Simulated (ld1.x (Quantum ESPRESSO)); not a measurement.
**Configuration tests for Ac (TM)**

* Element: Ac (Z = 89)
* Generator: ld1.x (Quantum ESPRESSO) 7.5
* Type: norm-conserving Troullier–Martins (Kleinman–Bylander form)
* Functional: PBE
* Relativity: scalar-relativistic
* Frozen core: [Xe] 4f14 5d10
* Valence charge: 11
* Reference configuration: 6s2 6p6 6d1.5 7s1.5 7p0
* Partial waves: 6s (bound): rc 1.60 bohr; 6p (bound): rc 2.95 bohr; 5f channel at -0.1 Ry: rc 3.30 bohr; 6d (bound): rc 3.55 bohr
* Local potential: the d channel
* Core correction: a·sin(br)/r model core inside 1.55 bohr

Occupied shells without a wave of their own: 7s. They enter only through the test configuration that unscreens the potential, and ld1.x also counts them in the model core charge.

Energies are relative to the spin-unpolarised reference configuration 6s2 6p6 6d1.5 7s1.5 7p0; without spin polarisation the order of configurations can differ from experiment. The frozen-core shift is the all-electron ΔE with the core orbitals held at their reference shape minus the fully relaxed ΔE.

ld1.x takes every shell without a wave as core, so the model core holds the 7s electrons as well and exchange and correlation see them twice. This cancels in the reference configuration, but the file is broken for other ones, and its errors say nothing about a proper core correction.

```csv
valence configuration,charge,ΔE all-electron (eV),error AE − PS (meV),frozen-core shift (meV)
6s2 6p6 6d1 7s2 7p0,0,-0.859,+446,-1.9
6s2 6p6 6d1 7s1 7p0,+1,5.400,-698,-0.3
6s2 6p6 6d1 7s0 7p0,+2,16.650,-3028,+2.6
6s2 6p6 6d1 7s0 7p1,+1,8.960,-2196,-0.4
6s2 6p6 6d0 7s2 7p0,+1,4.264,+551,-3.9
6s2 6p6 6d1 7s0 7p2,0,4.964,-1863,-1.6
6s2 6p6 6d1 7s1.5 7p0,+0.5,1.679,-18,-1.2
```

Levels in the configuration 6s2 6p6 6d1 7s1.5 7p0:

```json
{"level": "6s", "all-electron (eV)": "-43.348", "pseudo (eV)": "-43.322"}
{"level": "6p", "all-electron (eV)": "-22.873", "pseudo (eV)": "-22.881"}
{"level": "6d", "all-electron (eV)": "-4.748", "pseudo (eV)": "-4.821"}
{"level": "7s", "all-electron (eV)": "-6.238", "pseudo (eV)": "-7.360"}
```

These tests converged, but a pseudo level misses the all-electron one widely, so the file describes the atom poorly there or has found another state: 6s2 6p6 6d1 7s0 7p0: empty 7s by 3.2 eV; 6s2 6p6 6d1 7s0 7p1: empty 7s by 2.4 eV. A variational frozen-core shift is positive and of second order in the change. This column holds negative values, so the frozen-core run of ld1.x carries numerical noise or an error of first order here, and the column gives no more than the rough size of the effect.

The potential misses its own reference levels by up to 0.9 eV.

Cost: the run behind this took 5 s on one thread (processor not recorded).
